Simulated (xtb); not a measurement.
CaCl₂ (SMILES [Cl][Ca][Cl]), singlet, from a rough starting geometry (GFN-xTB shapes and energies of metal compounds can be far from the true ones).

Input for xtb:
```
$ xtb mol.xyz --gfn 2 --opt vtight --json

# file mol.xyz
3

Ca    -0.00445668    -0.01911759    -0.01378825
Cl     1.67585096     0.40755453    -1.65252080
Cl    -1.66519482    -0.34763362     1.58318142
```

Q: What is the computed total energy at the end of the optimisation (GFN2-xTB run with xtb)?

A: -9.6582 Eh

Q: Estimate the dipole moment that GFN2-xTB returns for this input.

A: 4.13 D, at the end of the optimisation. GFN2-xTB bends the nearly linear starting geometry strongly, whereas the real gas-phase molecule is linear or nearly so and has almost no dipole moment.

Q: What is the computed HOMO-LUMO gap (GFN2-xTB)?

A: 2.42 eV
